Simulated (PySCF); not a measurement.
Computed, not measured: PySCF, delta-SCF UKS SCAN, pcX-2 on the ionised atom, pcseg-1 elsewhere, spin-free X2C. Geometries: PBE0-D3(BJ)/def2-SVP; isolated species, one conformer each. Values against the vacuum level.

Question: Order these sites by rising C 1s binding energy.
A. C1 in `[CH3:1][P:2]1(=[O:3])[CH2:4][CH2:5][C:6](=[O:7])[CH2:8][CH2:9]1`
B. C1 in `[CH3:1][S+:2]([CH3:3])[AlH2-:4][C:5]([Cl:6])([Cl:7])[Cl:8]`
C. C4 in `[SiH3:1][O:2][GeH:3]1[CH2:4][CH2:5][CH2:6][CH2:7]1`
D. C1 in `[CH:1]#[C:2][GeH2:3][O:4][SiH3:5]`
E. C2 in `[CH3:1][C:2]1([GeH2:3][O:4][SiH3:5])[CH2:6][CH2:7]1`

Answer: C (290.04 eV), E (290.40 eV), D (290.71 eV), A (291.11 eV), B (292.09 eV).

The highest is bonded to S and 3 H, the lowest to C, 2 H and Ge; the range is 2.05 eV.

Question: Rank by computed O 1s binding energy, lowest first.
A. Oxygen in `[SiH3][O][GeH2][CH]1CCC1`
B. Oxygen in `[C](#C)[GeH2][O][SiH3]`
C. O3 in `[CH3:1][P:2]1(=[O:3])[CH2:4][CH2:5][C:6](=[O:7])[CH2:8][CH2:9]1`

Answer: C (536.04 eV), A (537.06 eV), B (537.40 eV).

The highest is bonded to Ge and Si, the lowest to P (double bond); the range is 1.36 eV.

1 of these hole states is spin-contaminated (⟨S²⟩ 0.86, against 0.75; counted from 0.85) and less certain.

Timing: 6 timed runs behind this (inputs of 11 to 20 atoms) needed 52 s to 3.5 min of wall time each (median 88 s), on one thread of various Arm Neoverse processors. The hosts were shared, so the times are rough.
